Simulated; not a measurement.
Values are calculated unless marked as measured or tabulated.
No64+, configuration [Kr] 4d2.

Code: a radial shooting solver on a logarithmic mesh with Libxc functionals. Model: non-relativistic Kohn-Sham, PBE, spin-polarised, spherical densities, point nucleus; open shells are filled with parallel spins first (spin-orbit coupling, left out, can overturn this in heavy ions); relativity is left out, which matters for an element this heavy.

Energy parts (hartree):
total: -29350.9597
kinetic: 29348.7450
electron-nucleus: -63428.2703
Hartree: 5084.1048
exchange-correlation: -355.5391

Orbitals (lengths in bohr, moments of r in powers of bohr; <r^-3> diverges for s and p1/2):
[
 {"orbital": "1s up", "occ.": "1", "eigenvalue (hartree)": "-4715.352", "<r^-3>": "-"},
 {"orbital": "1s down", "occ.": "1", "eigenvalue (hartree)": "-4715.349", "<r^-3>": "-"},
 {"orbital": "2s up", "occ.": "1", "eigenvalue (hartree)": "-950.5906", "<r^-3>": "-"},
 {"orbital": "2s down", "occ.": "1", "eigenvalue (hartree)": "-950.4351", "<r^-3>": "-"},
 {"orbital": "2p up", "occ.": "3", "eigenvalue (hartree)": "-927.3649", "<r^-3>": "38910"},
 {"orbital": "2p down", "occ.": "3", "eigenvalue (hartree)": "-927.2443", "<r^-3>": "38920"},
 {"orbital": "3s up", "occ.": "1", "eigenvalue (hartree)": "-344.8173", "<r^-3>": "-"},
 {"orbital": "3s down", "occ.": "1", "eigenvalue (hartree)": "-344.7225", "<r^-3>": "-"},
 {"orbital": "3p up", "occ.": "3", "eigenvalue (hartree)": "-333.7673", "<r^-3>": "9379"},
 {"orbital": "3p down", "occ.": "3", "eigenvalue (hartree)": "-333.6793", "<r^-3>": "9383"},
 {"orbital": "3d up", "occ.": "5", "eigenvalue (hartree)": "-313.6127", "<r^-3>": "1722"},
 {"orbital": "3d down", "occ.": "5", "eigenvalue (hartree)": "-313.4945", "<r^-3>": "1721"},
 {"orbital": "4s up", "occ.": "1", "eigenvalue (hartree)": "-171.4016", "<r^-3>": "-"},
 {"orbital": "4s down", "occ.": "1", "eigenvalue (hartree)": "-171.0777", "<r^-3>": "-"},
 {"orbital": "4p up", "occ.": "3", "eigenvalue (hartree)": "-166.2529", "<r^-3>": "3267"},
 {"orbital": "4p down", "occ.": "3", "eigenvalue (hartree)": "-165.9223", "<r^-3>": "3260"},
 {"orbital": "4d up", "occ.": "2", "eigenvalue (hartree)": "-157.1690", "<r^-3>": "584.4"},
 {"orbital": "4d down", "occ.": "0", "eigenvalue (hartree)": "-156.8252", "<r^-3>": "584.0"},
 {"orbital": "5s up", "occ.": "0", "eigenvalue (hartree)": "-102.3627", "<r^-3>": "-"},
 {"orbital": "5s down", "occ.": "0", "eigenvalue (hartree)": "-102.2309", "<r^-3>": "-"},
 {"orbital": "5p up", "occ.": "0", "eigenvalue (hartree)": "-99.74890", "<r^-3>": "1491"},
 {"orbital": "5p down", "occ.": "0", "eigenvalue (hartree)": "-99.61704", "<r^-3>": "1489"}
]

The highest occupied level is 4d up at -4276.8 eV. Summed over all electrons, <r^2> = 1.280 bohr^2, which gives a Langevin (diamagnetic) susceptibility term of -1.01 x 10^-6 cm^3/mol.

The run behind this took 0.14 s of wall time on one thread (processor not recorded).
